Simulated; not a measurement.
Values are calculated unless marked as measured or tabulated.
All-electron atom: Og+ in [Rn] 5f14 6d10 7s2 7p5 (not the ground configuration). Code: a radial shooting solver on a logarithmic mesh with Libxc functionals. Model: scalar-relativistic Kohn-Sham, BLYP, spin-polarised, spherical densities, finite nucleus; open shells are filled with parallel spins first (spin-orbit coupling, left out, can overturn this in heavy ions); Fermi nuclear charge, rms radius 6.14 fm (estimated from 0.836 A^(1/3) + 0.57 fm).

Unscreened Slater integrals over Kohn-Sham orbitals (hartree). They are taken over the spin-up orbitals.

integral,value
"F0(7p,7p)",0.35221
"F2(7p,7p)",0.19323
"F0(7p,7s)",0.40348
"G1(7p,7s)",0.19501
"F0(7p,6d)",0.42751
"F2(7p,6d)",0.15067
"G1(7p,6d)",0.058144
"G3(7p,6d)",0.049413
"F0(7s,7s)",0.50538
"F0(7s,6d)",0.56855
"G2(7s,6d)",0.18669
"F0(6d,6d)",0.69338
"F2(6d,6d)",0.37486
"F4(6d,6d)",0.25550

Derived for the open shells (J is the average intra-shell exchange parameter used in DFT+U). 7p: J = F2/5 = 0.03865 hartree.

Run time: the run behind this took 0.31 s (wall time) on one thread (processor not recorded).
